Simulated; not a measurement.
Trial structure: Cl2H4OSi2 (intended: SMILES O[Si]([SiH3])(Cl)Cl), bond Si2-Cl5 stretched by 0.9 A.

```xyz
9

O     -1.6018    -0.3445    -1.2744
Si    -0.8454    -0.1127     0.2488
Si     1.3415     0.2327    -0.0453
Cl    -1.1274    -1.8118     1.4399
Cl    -2.0495     2.2677     1.6068
H     -1.1719    -1.1547    -1.6479
H      1.9329    -0.9360    -0.7133
H      1.9832     0.4305     1.2627
H      1.5384     1.4288    -0.8773
```
Charge 0, spin multiplicity 1.

The numbers are results of PBE0/def2-TZVP, restricted, not measurements.

After 22 energy evaluations the energy has fallen by 286.9 kJ/mol and the intended bonds are there. Against the start: Newly counted as bonds: Si2–Cl5 (2.99 → 2.06 Å). The end point (Cs): minimum.

Final geometry:
```xyz
9

O     -1.3675    -0.4793    -1.2893
Si    -0.7862    -0.1492     0.1952
Si     1.4876     0.3359     0.0260
Cl    -1.1014    -1.7510     1.4457
Cl    -1.8113     1.4333     1.0163
H     -2.2963    -0.7018    -1.3882
H      2.1976    -0.8312    -0.5562
H      2.0047     0.6145     1.3895
H      1.6727     1.5288    -0.8389
```

Bonds are judged by distance (1.2 times the sum of covalent radii, 1.32 for bridging hydrogen, 1.5 where pieces are held stiffly; atoms across a flat four-ring of two O, N, S or halogen bridges, and doubly bridged s-block atoms, are not joined).
